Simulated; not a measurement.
Input (CCSD(T)/cc-pVDZ):

Input:
```yaml
crystal:
  periodic: [false, false, false]
  atoms:
    - {symbol: C, position_ang: [2.40528774, -1.12999453, 0.05411507]}
    - {symbol: C, position_ang: [1.23952216, -0.30213938, 0.46664448]}
    - {symbol: C, position_ang: [1.66631887, 1.12795871, 0.81684178]}
    - {symbol: C, position_ang: [0.13685201, -0.34534789, -0.60613049]}
    - {symbol: C, position_ang: [-1.17229727, 0.38193984, -0.27658631]}
    - {symbol: C, position_ang: [-1.83950666, -0.16149154, 0.98728614]}
    - {symbol: C, position_ang: [-2.12846528, 0.29744218, -1.46746728]}
    - {symbol: H, position_ang: [2.26698074, -2.02022821, -0.54536913]}
    - {symbol: H, position_ang: [3.39319951, -0.93390514, 0.44942606]}
    - {symbol: H, position_ang: [0.82229469, -0.74863580, 1.38445916]}
    - {symbol: H, position_ang: [2.01993775, 1.65223204, -0.07425329]}
    - {symbol: H, position_ang: [2.47825952, 1.12111697, 1.54636750]}
    - {symbol: H, position_ang: [0.84273886, 1.70172350, 1.24288907]}
    - {symbol: H, position_ang: [-0.09622253, -1.39495769, -0.81936511]}
    - {symbol: H, position_ang: [0.54739190, 0.07031019, -1.53234844]}
    - {symbol: H, position_ang: [-0.94554606, 1.44037947, -0.11161673]}
    - {symbol: H, position_ang: [-2.78980208, 0.34335636, 1.17289320]}
    - {symbol: H, position_ang: [-1.21644969, -0.02574495, 1.87229391]}
    - {symbol: H, position_ang: [-2.04542708, -1.23098543, 0.88534041]}
    - {symbol: H, position_ang: [-3.05100198, 0.84866508, -1.27389149]}
    - {symbol: H, position_ang: [-1.67364362, 0.70841092, -2.37121068]}
    - {symbol: H, position_ang: [-2.39897949, -0.74194186, -1.67383469]}
basis:
  gaussian:
    orbitals: cc-pVDZ
magnetization: {spin_polarized: true, initial_magnetization: 1}
correlation: {method: ccsd_t, electrons: outside_noble_gas}
```

Output:

```
Functional definition: HF
integrals: 0.98 GiB planned
1561 factors; integrals over basis functions are off by at most 1.2e-3 eV
0.72 GiB of device memory are held for the factors and their scratch space
mean field: 1.41 GiB planned
mean field evaluation 1: about -7444.9213 eV, gradient 2.7e1 eV
mean field evaluation 2: about -7445.2200 eV, gradient 2.7e1 eV
mean field evaluation 4: about -7450.0445 eV, gradient 3.3e0 eV
mean field evaluation 8: about -7450.1349 eV, gradient 1.5e-1 eV
mean field evaluation 16: about -7449.2300 eV, gradient 9.4e0 eV
mean field -7450.13536689 eV, -273.7874248501 hartree, gradient 2.1e-6 eV, S^2 0.762463; 0 other end points of the search recorded, 0 dependent functions left out
7 core orbitals not correlated
reference -7450.13536689 eV, -273.7874248501 hartree; 22, 21 occupied and 144, 145 virtual orbitals, 1561 factors
second order -26.93703646 eV of doubles, -0.00000000 eV of singles
coupled cluster: 8.01 GiB planned
cycle   1  -28.75343088 eV  change    -1.8e0 eV  update   1.0e-1
cycle   2  -29.51495478 eV  change   -7.6e-1 eV  update   3.1e-2
cycle   3  -29.62449817 eV  change   -1.1e-1 eV  update   1.1e-2
cycle   4  -29.62872588 eV  change   -4.2e-3 eV  update   3.9e-3
cycle   5  -29.62942693 eV  change   -7.0e-4 eV  update   1.6e-3
cycle   6  -29.62937245 eV  change    5.4e-5 eV  update   6.5e-4
cycle   7  -29.62929741 eV  change    7.5e-5 eV  update   2.2e-4
cycle   8  -29.62930151 eV  change   -4.1e-6 eV  update   8.2e-5
cycle   9  -29.62927843 eV  change    2.3e-5 eV  update   2.9e-5
perturbative correction -0.88984566 eV, -0.0327012250 hartree
Total energy: -7480.65449099 eV, -274.9089819740 hartree
```

It need not be the lowest isomer of its formula.
